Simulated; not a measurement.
`[OH][AlH][CH2]N[SiH3]` + `COCF` → `[OH][AlH][O]CF` + `CCN[SiH3]`  (formal exchange of groups at the Al–C bond)

Computed with an electronic-structure code on PBE0-D4/def2-TZVP structures; ΔE is electronic, products minus reactants. CCSD(T)/CBS adds triple-zeta CCSD(T) − MP2 to the extrapolated MP2 energy (def2 sets, frozen cores). DFT in def2-TZVPP. B3LYP here is the variant with VWN-RPA as its local correlation; programs differ in this. Each species was taken in one conformer, which may not be the lowest.

`[OH][AlH][CH2]N[SiH3]`:

Cartesian coordinates in Å:
```
O -1.172 1.415 -1.919
Al -1.133 1.071 -0.251
C -0.940 -0.825 0.336
N 0.464 -1.216 0.162
Si 1.643 -0.042 0.511
H -0.944 0.769 -2.585
H -1.566 2.255 0.705
H -1.575 -1.442 -0.312
H -1.298 -0.982 1.363
H 0.661 -2.201 0.259
H 0.993 1.229 -0.005
H 1.946 0.252 1.941
H 2.921 -0.282 -0.206
```

`COCF`:

Cartesian coordinates in Å:
```
C -0.157 -1.091 0.404
O 0.534 0.126 0.608
C 0.279 1.072 -0.339
F -1.011 1.558 -0.231
H 0.047 -1.491 -0.597
H 0.208 -1.792 1.152
H -1.235 -0.959 0.526
H 0.372 0.673 -1.358
H 0.963 1.905 -0.166
```

`[OH][AlH][O]CF`:

```xyz
9

O     0.736   -0.167    2.086
Al   -0.715    0.091    1.266
O    -0.822    0.145   -0.431
C     0.051    0.023   -1.458
F     1.345   -0.197   -0.988
H     1.556   -0.292    1.607
H    -2.048    0.294    2.057
H     0.093    0.942   -2.052
H    -0.197   -0.839   -2.087
```

`CCN[SiH3]`:

```xyz
13

C    -0.473    0.331   -1.878
C     0.354   -0.189   -0.718
N    -0.400   -0.209    0.519
Si    0.311   -0.023    2.068
H    -0.831    1.342   -1.672
H     0.112    0.348   -2.800
H    -1.345   -0.307   -2.050
H     1.223    0.463   -0.571
H     0.757   -1.181   -0.972
H    -1.262   -0.729    0.453
H    -0.793    0.041    3.061
H     1.107    1.234    2.078
H     1.239   -1.120    2.483
```

Problem. Is it downhill or uphill in electronic energy at CCSD(T)/CBS, and by how much? (Estimate.)

Solution. The program gave: Downhill: ΔE = -206.1 kJ/mol.

Problem. What do these levels give: PBE-D4, r2SCAN-D4, PBE0-D4, ωB97M-V, B3LYP, HF/def2-TZVPP, MP2/def2-TZVPP, SCS-MP2/def2-TZVPP, CCSD/def2-TZVPP, CCSD(T)/def2-TZVPP, HF/CBS(def2), MP2/CBS(def2)? (An estimate is asked.)

Solution. Computed: PBE-D4 -187.7, r2SCAN-D4 -202.2, PBE0-D4 -194.4, ωB97M-V -201.1, B3LYP -208.7, HF/def2-TZVPP -225.6, MP2/def2-TZVPP -213.4, SCS-MP2/def2-TZVPP -213.1, CCSD/def2-TZVPP -209.9, CCSD(T)/def2-TZVPP -206.0, HF/CBS(def2) -226.1, MP2/CBS(def2) -213.5 kJ/mol.

Largest T1 diagnostic among the species: 0.013.

In def2-TZVPP, CCSD(T) changes the Hartree–Fock value by +19.6 kJ/mol (the triples alone add +3.9 kJ/mol) and MP2 changes it by +12.2 kJ/mol. From PBE to PBE0 (25 % exact exchange), in def2-TZVPP and without D4, ΔE moves by −6.4 kJ/mol.

Wall times of runs on species here (9 to 13 atoms): PBE-D4/def2-TZVPP single point (4 runs), 1.3 to 9.5 s each; PBE0-D4/def2-TZVPP single point (4 runs), 1.4 to 10 s each; B97M-V/def2-TZVPP single point (3 runs), 4.5 to 21 s each; wB97M-V/def2-TZVPP single point (4 runs), 5.5 to 24 s each; PBE0-D4/def2-TZVP vibrational analysis (3 runs), 52 s to 5 min each; CCSD(T)/def2-TZVPP single point (4 runs), 43 s to 4.9 min each. They ran on 2 to 4 threads of various AMD EPYC and Arm Neoverse processors. The hosts were shared, so the times are rough. The program was a development build.
